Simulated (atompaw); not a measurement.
## PBE PAW (atompaw) dataset for Bk (Z = 97), scalar-relativistic all-electron reference.

atompaw 4.2.0.5 was run on this input:

```
Bk 97
GGA-PBE scalarrelativistic loggrid 2001 logderivrange -7 5 301
7 7 6 5 0 0
7 0 0
7 1 0
6 2 0
5 3 9
0 0 0
c
c
c
c
c
v
v
c
c
c
c
v
v
c
c
c
v
c
v
3
3.00 2.60 2.40 1.80
n
n
y
1.2
n
y
-0.1
n
custom polynom2 7 10 vanderbiltortho besselshape
bessel
2.05
2.50
2.90
3.00
3.00
3.00
1.80
1.80
PWSCFOUT
UPFDX 0.0125d0 UPFXMIN -7.d0 UPFZMESH 97.d0
END
```

Command:

```bash
atompaw < Bk.input > Bk.log
```

Output (summary file):

```
Completed calculations for Bk (AE)

 Exchange-correlation type: GGA, Perdew-Burke-Ernzerhof

 Radial integration grid is logarithmic
 r0 =   7.1773326E-05 h =   6.9620126E-03   n =      2001 rmax =   8.0000000E+01

 Scalar relativistic calculation

 AEatom converged in  38 iterations
   nz     =  97.00
   delta  =       1.822655343759E-15

 All Electron Orbital energies:
  n  l      occupancy      energy
  1  0      2.0000000E+00 -9.7302086E+03
  2  0      2.0000000E+00 -1.8578503E+03
  3  0      2.0000000E+00 -4.7765651E+02
  4  0      2.0000000E+00 -1.2612948E+02
  5  0      2.0000000E+00 -2.9375663E+01
  6  0      2.0000000E+00 -5.0429967E+00
  7  0      0.0000000E+00 -1.1161529E+00
  2  1      6.0000000E+00 -1.5106127E+03
  3  1      6.0000000E+00 -3.8256902E+02
  4  1      6.0000000E+00 -9.5173957E+01
  5  1      6.0000000E+00 -1.9575082E+01
  6  1      6.0000000E+00 -2.7799983E+00
  7  1      0.0000000E+00 -7.2607484E-01
  3  2      1.0000000E+01 -3.0733560E+02
  4  2      1.0000000E+01 -6.6542659E+01
  5  2      1.0000000E+01 -9.9513149E+00
  6  2      0.0000000E+00 -9.6604393E-01
  4  3      1.4000000E+01 -3.7039859E+01
  5  3      9.0000000E+00 -1.2942640E+00

 Total energy
   Total                    :   -64153.52283125527174

 ---
 Completed calculations for Bk (SC)

 Exchange-correlation type: GGA, Perdew-Burke-Ernzerhof

 Radial integration grid is logarithmic
 r0 =   7.1773326E-05 h =   6.9620126E-03   n =      2001 rmax =   8.0000000E+01

 Scalar relativistic calculation

 SCatom converged in   3 iterations
   nz     =  97.00
   delta  =       7.975082648080E-17

 Valence Electron Orbital energies:
  n  l      occupancy      energy
   6  0      2.0000000E+00 -5.0429967E+00
   7  0      0.0000000E+00 -1.1161529E+00
   6  1      6.0000000E+00 -2.7799983E+00
   7  1      0.0000000E+00 -7.2607484E-01
   6  2      0.0000000E+00 -9.6604393E-01
   5  3      9.0000000E+00 -1.2942640E+00

 Total energy
   Total                    :   -64153.52283122274093
   Valence                  :    -1225.14961380979321

 PAW parameters:
       lmax =            3
         rc =    3.0128780282955314
        irc =         1530
   rc_shape =    2.6030654315485906
    rc_vloc =    2.4111538999903153
    rc_core =    1.8124020764797244
   Vloc: truncated form - Vps(r)=A.sin(qr)/r for r<rc
   Projector type: improved polynomial pseudization + Vanderbilt ortho.
   Bessel compensation charge shape zeroed at   2.6031E+00

 Number of basis functions     8
 No.   n  nodes  l      Energy         Cp coeff         Occ
  1    6    5    0   -0.5042997E+01 -0.4179500E+00  0.2000000E+01
  2    7    6    0   -0.1116153E+01  0.4726743E+01  0.0000000E+00
  3    6    4    1   -0.2779998E+01  0.1380280E+02  0.6000000E+01
  4    7    5    1   -0.7260748E+00 -0.3715994E+02  0.0000000E+00
  5    6    3    2   -0.9660439E+00  0.3981555E+01  0.0000000E+00
  6  999    4    2    0.1200000E+01 -0.1518339E+01  0.0000000E+00
  7    5    1    3   -0.1294264E+01 -0.5058815E+01  0.9000000E+01
  8  999    2    3   -0.1000000E+00 -0.5227193E+02  0.0000000E+00

 Eigenvalues of overlap operator (in the basis of projectors):
    1        2.30237988E-01
    2        2.32934525E+00
    3        2.82154121E+00
    4        4.21208515E+00
    5        4.86066280E+01
    6        4.63645289E+02
    7        5.30181894E+02
    8        2.59688488E+04

 Orbital leakage outside PAW augmentation regions
   orb  is_core?  %out_of_sphere
   1 0    T           0.00
   2 0    T           0.00
   3 0    T          -0.00
   4 0    T          -0.00
   5 0    T           0.00
   6 0    F           0.18
   7 0    F          60.32
   2 1    T           0.00
   3 1    T          -0.00
   4 1    T           0.00
   5 1    T           0.00
   6 1    F           2.39
   7 1    F          86.11
   3 2    T           0.00
   4 2    T           0.00
   5 2    T           0.00
   6 2    F          33.07
   4 3    T           0.00
   5 3    F           1.50

 Summary of PAW energies
   Total valence energy     :  -1225.15082055973471
   Smooth energy            :     38.20625707870955
   One center               :  -1263.35707763844425
   Smooth kinetic           :     28.11505672151474
   Vloc energy              :     10.12818196932705
   Smooth exch-corr         :     -8.48175093010632
   One-center xc            :  -1031.31132193158169
```

The run took about 15 s on one core of a shared server CPU.
